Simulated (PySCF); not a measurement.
Input of an EPR job (settings, then geometry in Å):

```
{"job": {"kind": "epr", "basis": "pcH-1"}, "charge": 0, "multiplicity": 2}
C      2.985880     0.333284    -0.480076
C      2.437603     0.001782     0.633988
Si     0.550412    -0.110410     1.015930
N     -0.265224    -0.067146    -0.500695
B     -1.659075    -0.036132    -0.795150
N     -2.599270    -0.026190     0.231890
H      2.645841     0.615559    -1.452833
H      3.036775    -0.239636     1.502026
H      0.304533    -1.368365     1.740495
H      0.184980     1.031939     1.869013
H      0.337940    -0.080869    -1.308295
H     -2.023714    -0.018071    -1.910421
H     -2.346624    -0.040413     1.204102
H     -3.590734     0.004196     0.078517
```

Method: UKS B3LYP, pcH-1 on B C H N Si, non-relativistic, mean-field spin-orbit, GIAO in PySCF 2.14.0. The structure is a single GFN2-xTB conformer in the gas phase; no vibrational or solvent corrections. Couplings are sensitive to structure, and on GFN2-xTB geometries they can be far from those on DFT ones.

Output of the driver script. Atoms in this output count from 0.

```
UKS, coarse grid
  cycle   1  E = -504.81855802  |g| = 4.67e-01
  cycle   2  E = -504.74962099  |g| = 6.20e-01
  cycle   3  E = -504.91574404  |g| = 6.14e-02
  cycle   4  E = -504.91708329  |g| = 3.20e-02
  cycle   5  E = -504.91759463  |g| = 9.18e-03
  cycle   6  E = -504.91764660  |g| = 4.56e-03
  cycle   7  E = -504.91766733  |g| = 1.78e-03
  cycle   8  E = -504.91767504  |g| = 1.18e-03
  cycle   9  E = -504.91767730  |g| = 6.77e-04
UKS, final grid
  cycle   1  E = -504.91765843  |g| = 1.16e-03
  cycle   2  E = -504.91765653  |g| = 2.28e-03
  cycle   3  E = -504.91765929  |g| = 1.27e-04
  cycle   4  E = -504.91765933  |g| = 1.09e-04
  cycle   5  E = -504.91765935  |g| = 3.55e-05
  cycle   6  E = -504.91765935  |g| = 1.13e-05
E = -504.91765935 Eh   <S^2> = 0.7585 (exact 0.7500)
g shifts (ppm)      1          2          3
  rmc          -150       -150       -150
  gc             28          7        -59
  oz_so        -723         15        869
  total        -845       -129        659
hyperfine (MHz)  atom isotope    a_iso     a_fc   dipolar eigenvalues
    0   13C     314.36     314.49    -76.67    -56.36    133.03
    1   13C     -29.73     -29.71    -19.00      0.93     18.07
    2  29Si    -126.93    -127.12    -30.72     15.20     15.52
    3   14N      -0.74      -0.74     -0.29      0.01      0.28
    4   11B       0.33       0.33     -0.31     -0.20      0.51
    5   14N       0.79       0.79     -0.08     -0.03      0.10
    6    1H      58.08      58.08    -30.02     -6.51     36.53
    7    1H     153.68     153.69     -6.78     -5.61     12.40
    8    1H       5.87       5.87     -2.26     -0.77      3.04
    9    1H       1.32       1.32     -2.21     -0.92      3.13
   10    1H       0.18       0.18     -3.43     -2.36      5.78
   11    1H       0.32       0.32     -0.58     -0.45      1.02
   12    1H      -0.12      -0.12     -0.75     -0.36      1.11
   13    1H       0.36       0.36     -0.34     -0.28      0.62
```

|g| in the SCF lines is the orbital gradient. In the g block, columns 1 to 3 are the principal axes in rising order; rmc is the relativistic mass correction, gc the gauge correction and oz_so the orbital-Zeeman/spin–orbit term. a_fc is the Fermi-contact part of a_iso, the rest being spin–orbit.

Task: Is the state sound, as far as the log shows?

Result: The SCF converged after 15 cycles in all, 9 of them on the coarse grid; no stability test was run. ⟨S²⟩ = 0.7585 against the exact 0.7500, so spin contamination is small.

Task: What are the principal g values and g_iso?

Result: Adding the total shifts to 2.002319 gives 2.00147, 2.00219, 2.00298; their mean shift is -105 ppm, so g_iso = 2.00221.

Task: Which couplings shape the isotropic spectrum at natural abundance (0.05 mT or more)? Keep the log's numbering.

Result: atom 7 (1H, I = 1/2): 153.7 MHz = 5.48 mT in magnitude, a 1:1 doublet; atom 6 (1H, I = 1/2): 58.1 MHz = 2.07 mT in magnitude, a 1:1 doublet; atoms 8, 9 (1H, I = 1/2): mean 3.6 MHz = 0.13 mT in magnitude, a 1:2:1 triplet. Together 12 lines to first order. Means are taken over nuclei equivalent by connectivity, which assumes that they swap fast. H13 and H14 aren't averaged: N6 is flat or nearly so (angle sum 360°), and its turn about the short N6–B5 bond (1.39 Å) is taken as slow.

Task: How large is the spin–orbit part of a_iso for atom 0 (13C)?

Result: a_iso − a_fc = 314.36 − (314.49) = -0.13 MHz.

The species is `[H]/[C]=C\[SiH2]NBN` [radical]. The run used 240 basis functions and 11 iterations of the response equations.

Shape of the structure used: `[H]/[C:1]=[CH:2]\[SiH2:3][NH:4][BH:5][NH2:6]`: C1–C2–Si3–N4 14°, C2–Si3–N4–B5 -176°, Si3–N4–B5–N6 1°, H–N6–B5–N4 0°, H–N6–B5–N4 179°.
Labels such as C1 count atoms from 1, the log's own numbers from 0.

Run time: the PySCF run behind this (14 atoms in its input) took 55 s of wall time on one thread of Arm Neoverse V2, with a peak memory of 0.92 GiB. The host was shared with other jobs, which can slow a run.
